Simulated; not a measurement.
Values are calculated unless marked as measured or tabulated.
Species: Hs2+. Configuration: [Rn] 5f14 6d4 7s1 6f1 (not the ground configuration). Level of theory: Dirac Kohn-Sham, LDA (Slater exchange, VWN5 correlation), spin-unpolarised, spherical densities, point nucleus; open shells fill j = l - 1/2 first (a radial shooting solver on a logarithmic mesh with Libxc functionals).

Normalised radial functions P(r) = r R(r) (large component), r in bohr:

r,6p1/2,5f5/2,7s1/2
0.0008994,0.0323,0.0000,0.0488
0.001259,0.0413,0.0000,0.0566
0.001747,0.0530,0.0000,0.0639
0.002445,0.0691,0.0000,0.0697
0.003394,0.0902,0.0000,0.0716
0.004749,0.1184,0.0000,0.0666
0.006593,0.1529,0.0001,0.0512
0.009226,0.1929,0.0004,0.0215
0.01291,0.2284,0.0013,-0.0223
0.01792,0.2390,0.0039,-0.0699
0.02508,0.1924,0.0114,-0.1011
0.03481,0.0598,0.0313,-0.0820
0.04871,-0.1518,0.0815,0.0062
0.06762,-0.3156,0.1861,0.1149
0.09463,-0.2304,0.3720,0.1253
0.1314,0.1533,0.5938,-0.0350
0.1838,0.4475,0.6948,-0.1917
0.2572,0.0932,0.4159,-0.0415
0.3571,-0.5508,-0.2722,0.2432
0.4997,-0.4166,-1.0077,0.1236
0.6937,0.5380,-1.2389,-0.3080
0.9707,1.1420,-0.9338,-0.3266
1.347,0.8799,-0.4822,0.2154
1.886,0.3501,-0.1647,0.7176
2.618,0.0735,-0.0362,0.6999
3.663,0.0064,-0.0040,0.3489
5.125,0.0002,-0.0002,0.0862
7.115,0.0000,0.0000,0.0094
9.956,0.0000,0.0000,0.0003
13.82,0.0000,0.0000,0.0000

6p1/2: eigenvalue -96.321 eV, 4 radial nodes at r = 0.0386, 0.117, 0.269, 0.584 bohr, <r> = 1.11 bohr, 90 % of the charge inside 1.58 bohr. 5f5/2: eigenvalue -69.505 eV, 1 radial node at r = 0.318 bohr, <r> = 0.793 bohr, 90 % of the charge inside 1.21 bohr. 7s1/2: eigenvalue -27.673 eV, 6 radial nodes at r = 0.0110, 0.0478, 0.124, 0.269, 0.550, 1.21 bohr, <r> = 2.42 bohr, 90 % of the charge inside 3.43 bohr.

The run behind this needed 0.34 s on one thread (processor not recorded).
